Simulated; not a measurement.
A made-up structure of CH5B2O (charge +1), closed shell:

```
9
angstrom
B -0.8069 1.1861 -1.1190
B 0.0348 0.1302 -0.1634
C 0.7785 -1.1139 0.2764
O 0.3841 0.0202 1.2463
H -0.2360 2.0961 -1.6338
H -1.9733 1.0292 -1.3055
H 1.1750 -0.2857 1.7173
H 1.8605 -1.1930 0.2799
H -0.2655 -0.1245 1.9574
```

It is relaxed with PBE-D4/def2-SVP and then PBE0-D4/def2-TZVP. Atoms count as bonded within 1.22 times the sum of their covalent radii (H–H: 0.88 Å). The end point is not checked to be a true minimum.

Question: Does its bonding change? (Judge from chemistry; the calculation decides.)

Answer: The calculation gives: Yes. Formed: none; broken: B2–O4.

Where it ends: The first stage lowers the energy by 3.75 eV in 19 steps. It ends as CH₅B₂O ([BH2][B][CH][OH2]), total charge +1:
```xyz
9
angstrom
B -0.9905 1.2005 -1.4695
B -0.1588 0.2646 -0.4335
C 0.5654 -0.5869 0.4292
O 0.8892 -0.0840 1.7643
H -1.3419 2.2959 -1.1551
H -1.2526 0.7873 -2.5575
H 1.8431 0.0308 1.9304
H 0.9331 -1.5895 0.2549
H 0.4643 -0.5739 2.4924
```

Labels in which every atom is bracketed show which atoms are joined, not bond orders.

For scale, one of the runs: PBE0-D4/def2-TZVP relaxation, 154 basis functions, launched by `dft run in.yaml --threads 2 --pin off --events-out ev --progress --plain --max-ram 4352MiB`. Hardware: 2 CPU threads of an Intel Xeon 6975P-C, shared host. Wall time about 10 s.
